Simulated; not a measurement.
Reactions of CF3NOZr (`O=C=[N][Zr]([F])([F])[F]`).

Computed with an electronic-structure code on PBE0-D4/def2-TZVP structures; ΔE is electronic, products minus reactants. CCSD(T)/CBS adds triple-zeta CCSD(T) − MP2 to the extrapolated MP2 energy (def2 sets, frozen cores). This one scheme is used for every species. Elements past krypton have def2 core potentials. For Ga, I, In, Zr outer-core shells are correlated without core-valence functions, which leaves a few kJ/mol of doubt a bond. Scalar relativity is left out up to krypton. One conformer a species, not always the lowest.

Q: Order these by ΔE at CCSD(T)/CBS, lowest first. (An estimate is asked.)
A. `O=C=[N][Zr]([F])([F])[F]` + CH₄ → `[CH3][Zr]([F])([F])[F]` + `N=C=O`
B. `O=C=[N][Zr]([F])([F])[F]` + H₂S → `[F][Zr]([F])([F])[SH]` + `N=C=O`
C. `O=C=[N][Zr]([F])([F])[F]` + `[F][Al]([F])[F]` → `[F][Zr]([F])([F])[F]` + `O=C=[N][Al]([F])[F]`
D. `O=C=[N][Zr]([F])([F])[F]` + `CC(C)N` → `CC(C)[NH][Zr]([F])([F])[F]` + `N=C=O`
E. `O=C=[N][Zr]([F])([F])[F]` + `CC(C)[NH][InH][Cl]` → `CC(C)[NH][Zr]([F])([F])[F]` + `O=C=[N][InH][Cl]`
F. `O=C=[N][Zr]([F])([F])[F]` + HCl → `[F][Zr]([F])([F])[Cl]` + `N=C=O`
G. `O=C=[N][Zr]([F])([F])[F]` + `[CH3][GaH][NH2]` → `[NH2][Zr]([F])([F])[F]` + `[CH3][GaH][N]=C=O`
H. `O=C=[N][Zr]([F])([F])[F]` + HI → `[F][Zr]([F])([F])[I]` + `N=C=O`

A: F (-0.27 eV), H (-0.17 eV), C (-0.05 eV), E (+0.11 eV), G (+0.26 eV), B (+0.45 eV), D (+0.57 eV), A (+1.83 eV).

Largest T1 diagnostic: 0.018, for `O=C=[N][Zr]([F])([F])[F]`.

Wall-clock times of runs on species here (2 to 16 atoms): PBE0-D4/def2-TZVP relaxation (20 runs), 0.6 to 69 s each on 2 to 4 threads, plus one NVIDIA H100 GPU for 2 of the runs; PBE0-D4/def2-TZVP vibrational analysis (17 runs), 1.5 s to 4.2 min each on 2 to 4 threads. They ran on various AMD EPYC and Arm Neoverse processors (where recorded). Some hosts and some GPUs were shared with other jobs. The program was a development build.
